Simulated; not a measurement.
Polarisabilities and homonuclear dispersion coefficients (atomic units). Calculated with a radial shooting solver on a logarithmic mesh with Libxc functionals: scalar-relativistic Kohn-Sham, PBE, spin-polarised, spherical densities, finite nucleus; open shells are filled with parallel spins first (spin-orbit coupling, left out, can overturn this in heavy ions); Fermi nuclear charge, rms radius of each element as measured or else 0.836 A^(1/3) + 0.57 fm. Response by self-consistent Sternheimer equations with the Hartree and adiabatic LDA kernel, the relativistic mass of each level held fixed and spin-orbit coupling left out. For heavy and open-shell atoms this level of theory can miss by tens of per cent. "Uncoupled" leaves out the induced potential. Quadrupole and octupole values are given only where no p, d or f shell is open.

species,configuration,alpha1 (bohr^3),"alpha1, uncoupled",alpha2 (bohr^5),alpha3 (bohr^7),C6,C8,recommended alpha1
Nd+,[Xe] 4f4 6s1,89.15,157.3,-,-,831.6,-,-
V+,[Ar] 3d4,19.14,22.93,-,-,72.73,-,-
Tl,[Hg] 6p1,89.82,116.6,-,-,911.7,-,50 +/- 2
Cr3+,[Ar] 3d3,2.236,2.877,-,-,5.653,-,-
Th,[Rn] 6d2 7s2,146.9,174.6,-,-,2651,-,217 +/- 54
Hg+,[Xe] 4f14 5d10 6s1,18.70,33.36,98.79,977.9,141.1,3609,-
Pm+,[Xe] 4f5 6s1,84.15,133.2,-,-,770.0,-,-
Ti+,[Ar] 3d2 4s1,44.17,60.66,-,-,275.2,-,-
Md,[Rn] 5f13 7s2,113.3,196.5,-,-,1558,-,109 +/- 20

Recommended values: Schwerdtfeger and Nagle, table of static dipole polarisabilities (2023 update), measured or computed.

Timing: 9 timed runs behind this needed 1.1 to 5.4 s of wall time each (median 4.5 s), on one thread (processor not recorded).
